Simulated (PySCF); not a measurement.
A PySCF script (with the pyscf-properties extension) for the NMR shieldings of SMILES C1CCC([SiH]2C[SiH2]C2)C1, C$_{7}$H$_{16}$Si$_{2}$, on a GFN2-xTB geometry:

```python
import basis_set_exchange as bse
import numpy as np
from pyscf import gto, dft
from pyscf.prop import nmr

atoms = """
C    -2.294792   -0.835554    1.172572
C    -2.802988    0.531579    0.675446
C    -1.652207    1.131864   -0.146126
C    -0.783570   -0.064067   -0.534411
Si    0.958743    0.403040   -1.128033
C     2.052819    1.236045    0.212602
Si    3.153160   -0.327335    0.373984
C     2.192275   -1.068722   -1.109770
C    -0.828210   -0.910462    0.736285
H    -2.861119   -1.639320    0.699687
H    -2.402732   -0.944033    2.251430
H    -3.075786    1.183613    1.505071
H    -3.689102    0.404141    0.052817
H    -2.008265    1.682992   -1.015340
H    -1.073208    1.820285    0.471625
H    -1.302202   -0.616022   -1.325177
H     0.864061    1.140082   -2.398644
H     2.592223    2.104114   -0.156945
H     1.546869    1.552623    1.120657
H     4.584006   -0.110019    0.150066
H     2.954925   -1.057295    1.629346
H     2.787151   -1.137422   -2.016139
H     1.762385   -2.052884   -0.947120
H    -0.186249   -0.467734    1.499999
H    -0.499120   -1.935364    0.571331
"""
names = dict.fromkeys(["C", "Si", "H"], "pcSseg-1")
basis = {el: gto.basis.parse(bse.get_basis(n, elements=[el], fmt="nwchem")) for el, n in names.items()}
mol = gto.M(atom=atoms, basis=basis, charge=0, verbose=0)
mf = dft.RKS(mol, xc="PBE0")
mf.grids.level = 2
mf.grids.alignment = dft.numint.BLKSIZE   # the property module wants whole blocks of grid points
mf.conv_tol = 1e-9
mf.kernel()

calc = nmr.RKS(mf)   # GIAO
C = mf.mo_coeff
Co = C[:, mf.mo_occ > 0]
resp = mf.gen_response(singlet=True, hermi=2)
def vind(x):   # induced exchange potential for any number of trial vectors
    d = np.einsum("pi,xij,qj->xpq", C, 2 * x.reshape(-1, C.shape[1], Co.shape[1]), Co, optimize=True)
    return np.einsum("xpq,pi,qj->xij", resp(d - d.transpose(0, 2, 1)), C, Co, optimize=True).ravel()
mo1, _ = nmr.rhf.solve_mo1(calc, with_cphf=vind)
sigma = calc.kernel(mo1)
for i, s in enumerate(sigma):   # ppm
    w = np.linalg.eigvalsh((s + s.T) / 2)
    print("%2d %-2s iso %8.1f  s11 %8.1f  s22 %8.1f  s33 %8.1f" % (i, mol.atom_pure_symbol(i), w.mean(), *w))
```

**Question.** Give the expected output.

**Answer.** 
```
 0 C  iso    158.6  s11    129.8  s22    168.6  s33    177.4
 1 C  iso    159.7  s11    128.4  s22    173.0  s33    177.8
 2 C  iso    156.4  s11    127.8  s22    166.3  s33    175.0
 3 C  iso    156.5  s11    138.0  s22    162.2  s33    169.4
 4 Si iso    351.9  s11    306.1  s22    366.3  s33    383.3
 5 C  iso    192.5  s11    172.0  s22    201.0  s33    204.5
 6 Si iso    385.8  s11    362.7  s22    365.6  s33    429.0
 7 C  iso    189.5  s11    168.8  s22    196.0  s33    203.7
 8 C  iso    154.6  s11    128.5  s22    164.3  s33    170.9
 9 H  iso     30.1  s11     24.5  s22     28.1  s33     37.7
10 H  iso     29.8  s11     24.6  s22     27.4  s33     37.4
11 H  iso     29.9  s11     24.6  s22     27.5  s33     37.5
12 H  iso     30.0  s11     24.3  s22     27.8  s33     37.7
13 H  iso     30.0  s11     24.2  s22     28.4  s33     37.3
14 H  iso     30.5  s11     24.5  s22     30.9  s33     36.0
15 H  iso     30.8  s11     27.1  s22     28.5  s33     36.9
16 H  iso     26.5  s11     22.8  s22     25.1  s33     31.6
17 H  iso     31.1  s11     26.7  s22     28.0  s33     38.7
18 H  iso     31.4  s11     26.5  s22     30.2  s33     37.6
19 H  iso     26.8  s11     23.4  s22     24.3  s33     32.8
20 H  iso     26.9  s11     24.2  s22     25.0  s33     31.6
21 H  iso     31.0  s11     26.9  s22     27.6  s33     38.6
22 H  iso     31.3  s11     26.4  s22     29.6  s33     37.9
23 H  iso     30.5  s11     24.3  s22     30.8  s33     36.3
24 H  iso     29.8  s11     23.9  s22     29.4  s33     36.1
```

These numbers come from an equivalent density-fitted implementation of the same equations, which agrees with the script to about 0.01 ppm for H and up to a few tenths of a ppm for heavy atoms, so last digits may differ.

Size and cost of the density-fitted run: 247 basis functions, 40 s wall time on 1 thread of an AMD EPYC 9R45 96-Core, shared host; peak memory 1.2 GiB.
